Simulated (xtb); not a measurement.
Cl4Zr (SMILES [Cl][Zr]([Cl])([Cl])[Cl]), singlet, at a GFN2-xTB geometry (such geometries of metal compounds can be far from the true shape).

Input for xtb:
```
$ xtb mol.xyz --gfn 2 --etemp 1000 --json

# file mol.xyz
5

Zr    -0.00000000     0.00000000     0.00000000
Cl     1.79919529    -0.56519177    -1.22978742
Cl     0.64651622     0.46587134     2.10568355
Cl    -0.98544887     1.81277582    -0.90092002
Cl    -1.46026264    -1.71345538     0.02502389
```

Question: What does this run give for the HOMO-LUMO gap, dipole moment?

Answer: 
```
Property         Value
-------------  -------
HOMO-LUMO gap  3.13 eV
dipole moment   0.00 D
```
